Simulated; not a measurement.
Input:

Input:
```yaml
crystal:
  periodic: [false, false, false]
  atoms:
    - {symbol: Si, position_ang: [-1.53619033, 0.29221664, -0.40696884]}
    - {symbol: As, position_ang: [0.71875004, -0.13014525, 0.20687279]}
    - {symbol: H, position_ang: [-1.78935326, 1.75630085, -0.29774002]}
    - {symbol: H, position_ang: [-2.42810929, -0.40119054, 0.56423249]}
    - {symbol: H, position_ang: [1.29611773, 0.41542681, -1.09383569]}
    - {symbol: H, position_ang: [0.70925816, -1.56677673, -0.30189512]}
basis:
  gaussian:
    orbitals: def2-TZVP
magnetization: {spin_polarized: true, initial_magnetization: 1}
correlation: {method: mp2, electrons: outside_noble_gas}
relax: {f_tol: 0.003, max_steps: 100}
```

Problem. Which total energy does the run end on?

Solution. -2525.67202 Eh (MP2/def2-TZVP). The basis has 109 functions.
